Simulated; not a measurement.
Results of a calculation; reference values are marked as such.
Fractional charge and spin in the 6d shell of dubnium: the spin-up occupation runs from 0 to 1 and the spin-down occupation from 0 to 1; the fullest corner is Db3+, [Rn] 5f14 6d(up 1, down 1). Level of theory: scalar-relativistic Kohn-Sham, LDA (Slater exchange, Perdew-Wang correlation), spin-polarised, spherical densities, point nucleus (a radial shooting solver on a logarithmic mesh with Libxc functionals). Energy (eV) minus the two flat planes that join the four corners (they meet along the diagonal where the two added fractions sum to one electron); zero is where a piecewise linear energy would lie.

\begin{tabular}{lrrrrr}
down \ up & 0 & 0.25 & 0.5 & 0.75 & 1 \\ \hline
0 & 0.000 & -1.049 & -1.394 & -1.042 & 0.000 \\
0.25 & -1.049 & -1.342 & -0.942 & 0.144 & -0.976 \\
0.5 & -1.394 & -0.942 & 0.191 & -0.884 & -1.294 \\
0.75 & -1.042 & 0.144 & -0.884 & -1.250 & -0.966 \\
1 & 0.000 & -0.976 & -1.294 & -0.966 & 0.000 \\
\end{tabular}

Corners above the fullest one (they belong to Db4+ and the next ion): (up 1, down 0) 32.823 eV, (up 0, down 1) 32.823 eV, (up 0, down 0) 77.177 eV. With half an added electron in each spin the energy lies 0.191 eV from the planes, and with half an added electron in spin up alone -1.394 eV. The planes are only a guide here: the flat-plane condition holds for ground states with one frontier orbital, while this shell is degenerate and averaged over m.

Time and hardware: 15 timed runs behind this needed 0.59 to 0.76 s of wall time each (median 0.64 s), on one thread (processor not recorded).
